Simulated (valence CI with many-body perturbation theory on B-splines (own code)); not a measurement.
## Fm79+: calculated level list

Level of theory: valence CI with perturbative core correlation (CI+MBPT): three valence electrons over a frozen Dirac-Fock core [Ar], a basis of 7 s, 7 p, 8 d, 6 f, 4 g, 1 h functions for each j, with the one-electron correlation potential Σ1 (screened to all orders), the two-electron term Σ2, the three-electron term Σ3, Breit, model QED; selected single and double excitations, second order for the rest, scaled by the run's own slope (own B-spline code, finite nucleus).

The last digits are not significant, and no measured levels were compared; by estimate large intervals hold to a few tenths of a per cent, small ones and those within an open d or f shell to about a per cent. Excitations out of the core, of the other parity, are not computed and may begin above about 350 eV (a cautious bound); beyond it only levels of the ground parity were kept, without lifetimes. Only levels of the ground parity were solved; by the run's estimate the other parity begins above the list, which can be wrong where configurations are misplaced.

Levels 1 to 16 of 16, with energies above the lowest level, (3d3/2^3) J=3/2. "Leading %" is the weight of the configuration and term that name the level; weights of strongly mixed levels are sums over their largest components and can fall short. In the jj column 3d3/2^4 stands for four electrons in 3d with j = 3/2. Lifetimes count E1, E2, E3, M1 and M2 decay at the calculated energies, and are blank where another channel may lead or the interval is too uncertain; long ones can be off by a factor of two.

```tsv
No.	Configuration	Term	J	E (Ry)	Leading %	Lifetime	Leading jj
1	3d3	2D	3/2	0.000	44		3d3/2^3 (100 %)
2	3d3	4F	5/2	21.338	77	3.78 ns	3d3/2^2 3d5/2 (100 %)
3	3d3	4P	3/2	21.978	38	4.86 ns	3d3/2^2 3d5/2 (100 %)
4	3d3	2H	9/2	22.200	51		3d3/2^2 3d5/2 (100 %)
5	3d3	2G	7/2	22.375	51	7.49 μs	3d3/2^2 3d5/2 (100 %)
6	3d3	4P	1/2	22.554	55	13.3 ns	3d3/2^2 3d5/2 (100 %)
7	3d3	2D	5/2	25.305	54	70.5 ns	3d3/2^2 3d5/2 (100 %)
8	3d3	4F	7/2	43.529	74		3d3/2 3d5/2^2 (100 %)
9	3d3	4F	9/2	44.005	46		3d3/2 3d5/2^2 (100 %)
10	3d3	4P	3/2	44.705	40		3d3/2 3d5/2^2 (100 %)
11	3d3	2H	11/2	44.898	100		3d3/2 3d5/2^2 (100 %)
12	3d3	2P	1/2	45.011	55		3d3/2 3d5/2^2 (100 %)
13	3d3	4P	5/2	45.044	46		3d3/2 3d5/2^2 (100 %)
14	3d3	2F	7/2	46.003	73		3d3/2 3d5/2^2 (100 %)
15	3d3	2F	5/2	46.198	50		3d3/2 3d5/2^2 (100 %)
16	3d3	2D	3/2	48.500	86		3d3/2 3d5/2^2 (100 %)
```

The ionisation energy to 3d2 3F_2 of the next ion comes out as 10863 eV (NIST: 10860 ± 140 eV (theoretical)). All 16 levels together are meant to be complete up to 25.688 Ry.

Timing: the calculation behind this needed 13 s on one thread of Intel Xeon at 2.3 GHz. The host was shared, so the time is rough.
